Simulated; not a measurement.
Reaction (cleavage of the P–Si bond): `C[SiH](O)P` + `[NH2][ZnH]` → `P[NH][ZnH]` + `C[SiH2]O`

Isolated molecules relaxed with PBE0-D4/def2-TZVP; ΔE leaves out vibrations. CCSD(T)/CBS is the MP2 limit (def2-TZVPP, def2-QZVPP) plus CCSD(T) − MP2 in def2-TZVPP, frozen cores. This one scheme is used for every species. Scalar relativity is left out up to krypton. One conformer a species, not always the lowest.

```tsv
level	ΔE (kcal/mol)
HF/def2-QZVPP	2.7
MP2/CBS(def2)	9.4
```

(1) What does CCSD(T)/CBS give? (Estimate.)

Largest T1 diagnostic among the species: 0.016.

Results:

(1) The program gave: +9.3 kcal/mol. The listed levels differ from it by -6.6, 0.1 kcal/mol.

In def2-TZVPP, CCSD(T) changes the Hartree–Fock value by +5.6 kcal/mol (the triples alone add +0.8 kcal/mol) and MP2 by +5.7 kcal/mol. From PBE to PBE0 (25 % exact exchange), in def2-TZVPP and without D4, ΔE moves by −1.1 kcal/mol.

Wall times of runs on species here: PBE0-D4/def2-TZVP vibrational analysis (3 runs), 24 s to 2.1 min each. They ran on 2 threads of Arm Neoverse V1 (where recorded). Some shared hosts; development build.
